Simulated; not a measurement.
Input (B3LYP-D3(BJ)/def2-TZVP):

Input:
```yaml
crystal:
  periodic: [false, false, false]
  atoms:
    - {symbol: Ga, position_ang: [0.55272626, 0.17460386, -0.75782132]}
    - {symbol: H, position_ang: [-0.56661660, -0.14951065, 0.81614127]}
basis:
  gaussian:
    orbitals: def2-TZVP
hamiltonian:
  xc: b3lyp
  dispersion: d3bj
total_charge: -1
magnetization: {spin_polarized: true, initial_magnetization: 1}
relax: {f_tol: 0.002, max_steps: 150}
```

Output:

```
WARN dft: RAYON_NUM_THREADS=1 ignored (pool sized by the plan → 1); use --threads N
Functional definition: B3LYP
integrals: 0.01 GiB planned
383 factors; integrals over basis functions are off by at most 2.7e-4 eV
mean field: 0.15 GiB planned
mean field evaluation 1: about -52393.4865 eV, gradient 2.2e1 eV
mean field evaluation 2: about -52392.8544 eV, gradient 3.2e1 eV
mean field evaluation 4: about -52394.5020 eV, gradient 2.4e-1 eV
mean field evaluation 8: about -52394.5052 eV, gradient 8.0e-3 eV
mean field evaluation 16: about -52394.4415 eV, gradient 2.2e0 eV
mean field -52394.50517476 eV, -1925.4625509014 hartree, gradient 8.6e-5 eV, S^2 0.753006; 1 other end points of the search recorded, 0 dependent functions left out
the calculation of the forces begins
reference -52394.50534760 eV, -1925.4625572530 hartree; 17, 16 occupied and 37, 38 virtual orbitals, 383 factors
relax step   1: F+E_penalty+E_count = -52394.53693654 eV  Δ(F+E_penalty+E_count) = +0.000e0 eV  max|allowed force component| = 6.358e-1 eV/Å  Δτ_max = 0.0000 Å  (46 SCF iters, accepted)
these checks for a lower state are left out or cut short: starts, cluster_reference, orbital_swaps, neighbouring_geometries, increment
integrals: 0.01 GiB planned
383 factors; integrals over basis functions are off by at most 5.3e-4 eV
mean field: 0.15 GiB planned
mean field evaluation 32: about -52394.5795 eV, gradient 6.6e-6 eV
mean field -52394.57952608 eV, -1925.4652832619 hartree, gradient 6.6e-6 eV, S^2 0.753038; 0 other end points of the search recorded, 0 dependent functions left out
the calculation of the forces begins
reference -52394.57969206 eV, -1925.4652893617 hartree; 17, 16 occupied and 37, 38 virtual orbitals, 383 factors
relax step   2: F+E_penalty+E_count = -52394.60254926 eV  Δ(F+E_penalty+E_count) = -6.561e-2 eV  max|allowed force component| = 6.017e-1 eV/Å  Δτ_max = 0.1551 Å  (32 SCF iters, accepted)
these checks for a lower state are left out or cut short: starts, cluster_reference, orbital_swaps, neighbouring_geometries, increment
integrals: 0.01 GiB planned
383 factors; integrals over basis functions are off by at most 3.6e-4 eV
mean field: 0.15 GiB planned
mean field -52394.61243506 eV, -1925.4664926446 hartree, gradient 1.3e-5 eV, S^2 0.753018; 0 other end points of the search recorded, 0 dependent functions left out
the calculation of the forces begins
reference -52394.61260340 eV, -1925.4664988311 hartree; 17, 16 occupied and 37, 38 virtual orbitals, 383 factors
relax step   3: F+E_penalty+E_count = -52394.63589006 eV  Δ(F+E_penalty+E_count) = -3.334e-2 eV  max|allowed force component| = 3.020e-2 eV/Å  Δτ_max = 0.0452 Å  (32 SCF iters, accepted)
these checks for a lower state are left out or cut short: starts, cluster_reference, orbital_swaps, neighbouring_geometries, increment
integrals: 0.01 GiB planned
383 factors; integrals over basis functions are off by at most 3.5e-4 eV
mean field: 0.15 GiB planned
mean field -52394.61249503 eV, -1925.4664948485 hartree, gradient 2.0e-5 eV, S^2 0.753017; 0 other end points of the search recorded, 0 dependent functions left out
the calculation of the forces begins
reference -52394.61266350 eV, -1925.4665010395 hartree; 17, 16 occupied and 37, 38 virtual orbitals, 383 factors
relax step   4: F+E_penalty+E_count = -52394.63600272 eV  Δ(F+E_penalty+E_count) = -1.127e-4 eV  max|allowed force component| = 2.789e-4 eV/Å  Δτ_max = 0.0030 Å  (26 SCF iters, accepted)
integrals: 0.01 GiB planned
383 factors; integrals over basis functions are off by at most 3.5e-4 eV
mean field: 0.15 GiB planned
mean field evaluation 64: about -52394.6125 eV, gradient 5.3e-5 eV
mean field -52394.61249503 eV, -1925.4664948485 hartree, gradient 2.0e-5 eV, S^2 0.753017; 3 other end points of the search recorded, 0 dependent functions left out
the calculation of the forces begins
reference -52394.61266350 eV, -1925.4665010395 hartree; 17, 16 occupied and 37, 38 virtual orbitals, 383 factors
Total energy: -52394.63617118 eV, -1925.4673649309 hartree
Atom 0 at     0.491609     0.156907    -0.671881 Å, force     0.000198     0.000057    -0.000279 eV/Å
Atom 1 at    -0.505499    -0.131814     0.730201 Å, force    -0.000198    -0.000057     0.000279 eV/Å
Dipole moment:     0.101335     0.029342    -0.142493 e Å
```
